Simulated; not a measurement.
Results of a calculation; reference values are marked as such.
Sg2+, configuration [Rn] 5f14 6d2 7p2 (not the ground configuration). Level of theory: scalar-relativistic Kohn-Sham, r2SCAN, spin-unpolarised, spherical densities, finite nucleus; meta-GGA in the generalised Kohn-Sham scheme; Fermi nuclear charge, rms radius 5.97 fm (estimated from 0.836 A^(1/3) + 0.57 fm) (a radial shooting solver on a logarithmic mesh with Libxc functionals).

Local quantities along the radius. ELF = 1/(1 + alpha^2) is the electron localisation function; alpha = (tau - tau_W)/tau_unif compares the Pauli kinetic energy density with that of the uniform gas. tau is taken from the large components.

r (bohr)     ELF    alpha
0.0005565  1.000  0.01310
0.0007664  1.000  0.01571
0.001047   1.000  0.01942
0.001442   0.999  0.02524
0.001986   0.999  0.03479
0.002735   0.997  0.05178
0.003766   0.993  0.08508
0.005145   0.976   0.1553
0.007085   0.903   0.3273
0.009757   0.649   0.7353
0.01344    0.363    1.325
0.01836    0.394    1.241
0.02528    0.657   0.7224
0.03481    0.746   0.5830
0.04794    0.510   0.9805
0.06602    0.367    1.313
0.09019    0.653   0.7291
0.1242     0.591   0.8323
0.1711     0.340    1.392
0.2356     0.684   0.6800
0.3218     0.541   0.9204
0.4432     0.340    1.392
0.6103     0.646   0.7397
0.8405     0.491    1.018
1.157      0.508   0.9845
1.581      0.457    1.091
2.178      0.108    2.872
2.999      0.164    2.261
4.13       0.323    1.449
5.642      0.099    3.012
7.77       0.003    19.01

On this mesh the ELF has minima near r = 0.016, 0.066, 0.17, 0.38, 0.99, 2.6 bohr, which separate the shells, and maxima near 0.035 (0.75), 0.11 (0.70), 0.28 (0.69), 0.61 (0.65), 1.3 (0.53), 4.1 (0.32).

Run time: the run behind this took 0.17 s of wall time on one thread of Arm Neoverse V2. The host was shared with other jobs, which can slow a run.
